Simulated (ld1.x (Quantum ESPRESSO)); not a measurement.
strontium: RRKJ pseudisation with PBE, scalar-relativistic reference atom.

- Element: strontium (Sr)
- Generator: ld1.x (Quantum ESPRESSO) 7.5
- Type: norm-conserving RRKJ (Kleinman–Bylander form)
- Functional: PBE
- Relativity: scalar-relativistic
- Frozen core: [Ar] 3d10 4s2
- Valence charge: 8
- Reference configuration: 4p6 4d0 5s1.75 5p0.25
- Partial waves: 5s (bound): rc 3.00 bohr; 4p (bound): rc 1.45 bohr; 4d (bound, empty): rc 3.40 bohr
- Local potential: the d channel
- Core correction: Bessel-smoothed model core inside 0.80 bohr
- rho0: 0.005

Occupied shells without a wave of their own: 5p. They enter only through the test configuration that unscreens the potential, and ld1.x also counts them in the model core charge.

Q: Does this generation succeed?

A: No. ld1.x (Quantum ESPRESSO) 7.5 stopped with "compute_chi: n is too large": the Bessel-function wave could not be built (negative determinant in compute_phi), and the routine for χ then failed on it.

Time and hardware: the run behind this lasted 0.14 s of wall time on one thread (processor not recorded).
